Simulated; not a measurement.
Start from `BBC(F)C=C` and change one atom or group to get `C=CC(F)S`.

PBE0-D4/def2-TZVP geometries, multiplicity 1. Each molecule was computed in one conformer, which needn't be the lowest.

```tsv
property	`BBC(F)C=C`
HOMO–LUMO gap (PBE/def2-TZVPP) / eV	3.78
HOMO–LUMO gap (ωB97M-V/def2-TZVPP) / eV	10.12
HOMO energy (PBE/def2-TZVPP) / eV	-6.51
HOMO–LUMO gap (B3LYP/def2-TZVPP) / eV	5.56
size of the dipole moment (PBE/def2-TZVPP) / D	1.96
LUMO energy (ωB97M-V/def2-TZVPP) / eV	0.21
```

(1) What does the change do to each property? (Estimate.)

## Answers

(1) The calculation gave: 
| property | `C=CC(F)S` | shift |
| --- | --- | --- |
| HOMO–LUMO gap (PBE/def2-TZVPP) / eV | 4.83 | 1.05 |
| HOMO–LUMO gap (ωB97M-V/def2-TZVPP) / eV | 11.40 | 1.28 |
| HOMO energy (PBE/def2-TZVPP) / eV | -6.18 | 0.33 |
| HOMO–LUMO gap (B3LYP/def2-TZVPP) / eV | 6.59 | 1.03 |
| size of the dipole moment (PBE/def2-TZVPP) / D | 1.56 | -0.40 |
| LUMO energy (ωB97M-V/def2-TZVPP) / eV | 1.78 | 1.57 |

With PBE0 the HOMO rises by 0.28 eV and the LUMO rises by 1.39 eV, so the gap widens by about 1.11 eV. PBE moves the HOMO by 0.33 eV and ωB97M-V by 0.28 eV. Dipoles are sizes alone; their direction can turn.

B3LYP here is the variant with VWN-RPA as its local correlation; programs differ in this.

Positive LUMOs are unbound, so they and the gaps depend on the basis.

Wall times of runs on species here (10 to 13 atoms): PBE0-D4/def2-TZVPP single point (2 runs), 1.4 to 2.5 s each; wB97M-V/def2-TZVPP single point (2 runs), 4.5 to 4.7 s each; PBE0-D4/def2-TZVP relaxation (2 runs), 20 to 23 s each. They ran on 4 threads of AMD EPYC 9R45 or Intel Xeon Platinum 8488C. The hosts were shared, so the times are rough. The program was a development build.
